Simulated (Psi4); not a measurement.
gallium atom (Ga), doublet. Base run: Psi4 with B3LYP/6-31G**.

Geometry (Å):
```xyz
1

Ga     0.0000     0.0000     0.0000
```
Charge 0, spin multiplicity 2.
Orbitals are unrestricted.
All else is at Psi4's defaults (density fitting, Cartesian functions).
Base energy -1924.49754 Eh.

The base run was repeated with changes; each row names its change, and settings that it needs were set with it.

```csv
change,ΔE vs base (kcal/mol),<S^2>,SCF cycles
base,0.000,0.752,9
charge = 1; multiplicity = 3,279.8,2.001,9
charge = 2; multiplicity = 2,614.6,0.750,9
charge = 0; multiplicity = 4,115.5,3.751,9
charge = 1; multiplicity = 1,139.3,0.000,9
charge = 0; multiplicity = 6,576.6,8.750,11
charge = -1; multiplicity = 1,14.99,0.000,9
```

Open shells are given as the SCF converged; they aren't shown to be the lowest states, and a large step between rows can be another state.

All states are at the same geometry, so the differences are vertical. Another spin state of an ion may lie lower. Anions depend strongly on diffuse functions, and one that lies above the neutral species isn't bound at this level. A row whose <S^2> is well above S(S+1) is a mixture of spin states.
